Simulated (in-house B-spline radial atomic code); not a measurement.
**Excitations of neutral radium by several methods**

Full response, energies in eV; labels give the largest channel, * marks a mixed state, a dash one above the method's threshold, and an imaginary frequency an unstable closed-shell reference. Computed with a B-spline radial code for spherical atoms: linear response of the closed shell [Rn] 7s2 with each method's own kernel (bare exchange for TDHF, static screening on G0W0 levels for BSE, the adiabatic kernel for functionals); scalar-relativistic (spin-free one-electron X2C), finite nucleus, no spin-orbit coupling, no double excitations, S, P, D and F terms only; shells from n = 5 respond.

Spin-orbit coupling is strong here, so these LS terms don't match observed levels.

```json
{"method": "TDHF", "7s → 7p 3P": "?", "7s → 6d 3D": "?", "7s → 6d 1D": "?", "α (bohr³)": "?"}
{"method": "BSE on G0W0@HF", "7s → 7p 3P": "2.113", "7s → 6d 3D": "2.471", "7s → 6d 1D": "3.292", "α (bohr³)": "215.2"}
{"method": "LDA VWN5", "7s → 7p 3P": "2.012", "7s → 6d 3D": "1.586", "7s → 6d 1D": "2.178", "α (bohr³)": "221.5"}
{"method": "PBE", "7s → 7p 3P": "1.730", "7s → 6d 3D": "1.294", "7s → 6d 1D": "2.038", "α (bohr³)": "246.5"}
{"method": "PBE0", "7s → 7p 3P": "?", "7s → 6d 3D": "?", "7s → 6d 1D": "?", "α (bohr³)": "?"}
{"method": "B3LYP (VWN-RPA)", "7s → 7p 3P": "1.924", "7s → 6d 3D": "1.554", "7s → 6d 1D": "2.152", "α (bohr³)": "233.8"}
{"method": "CAM-B3LYP", "7s → 7p 3P": "1.870", "7s → 6d 3D": "1.662", "7s → 6d 1D": "2.232", "α (bohr³)": "237.1"}
{"method": "LC-wPBE", "7s → 7p 3P": "1.339", "7s → 6d 3D": "1.440", "7s → 6d 1D": "2.114", "α (bohr³)": "281.6"}
{"method": "wB97X", "7s → 7p 3P": "2.398", "7s → 6d 3D": "2.149", "7s → 6d 1D": "2.432", "α (bohr³)": "223.3"}
{"method": "HSE06", "7s → 7p 3P": "1.720", "7s → 6d 3D": "1.356", "7s → 6d 1D": "2.070", "α (bohr³)": "246"}
{"method": "BHandHLYP", "7s → 7p 3P": "1.824", "7s → 6d 3D": "1.615", "7s → 6d 1D": "2.185", "α (bohr³)": "246.1"}
{"method": "BLYP", "7s → 7p 3P": "1.967", "7s → 6d 3D": "1.515", "7s → 6d 1D": "2.144", "α (bohr³)": "228.9"}
{"method": "PBEsol", "7s → 7p 3P": "1.733", "7s → 6d 3D": "1.303", "7s → 6d 1D": "2.068", "α (bohr³)": "239.9"}
{"method": "BP86", "7s → 7p 3P": "1.790", "7s → 6d 3D": "1.280", "7s → 6d 1D": "2.093", "α (bohr³)": "231.8"}
{"method": "LDA exchange-only", "7s → 7p 3P": "1.359", "7s → 6d 3D": "1.225", "7s → 6d 1D": "2.270", "α (bohr³)": "247.6"}
{"method": "B97-1", "7s → 7p 3P": "2.044", "7s → 6d 3D": "1.687", "7s → 6d 1D": "2.122", "α (bohr³)": "245"}
{"method": "RPBE", "7s → 7p 3P": "1.570", "7s → 6d 3D": "1.105", "7s → 6d 1D": "1.923", "α (bohr³)": "265.5"}
{"method": "OLYP", "7s → 7p 3P": "1.486", "7s → 6d 3D": "0.968", "7s → 6d 1D": "1.797", "α (bohr³)": "281.8"}
```

Task: What does TDHF give?

Result: 7s → 7p 3P: 0.759; 7s → 6d 3D: 1.293; 7s → 6d 1D: 2.241; α: 299.8 (eV, bohr³).

Task: What does PBE0 give?

Result: 7s → 7p 3P: 1.628; 7s → 6d 3D: 1.343; 7s → 6d 1D: 2.055; α: 257.1 (eV, bohr³).

Task: How do the methods fare for 7s → 7p 3P against experiment?

Result: The measured term average is 1.908 eV (NIST). Among the methods with a real root, errors run from -1.15 eV (TDHF) to +0.49 eV (wB97X); B3LYP (VWN-RPA) is closest (+0.02 eV).

Task: How do the methods fare for 7s → 6d 3D against experiment?

Result: The measured term average is 1.769 eV (NIST). Among the methods with a real root, errors run from -0.80 eV (OLYP) to +0.70 eV (BSE on G0W0@HF); B97-1 is closest (-0.08 eV).

Cost: 18 timed runs behind this needed 2.1 to 36 s of wall time each (median 3.2 s), on one thread of Arm Neoverse N1. The hosts were shared with other jobs, which can slow a run.
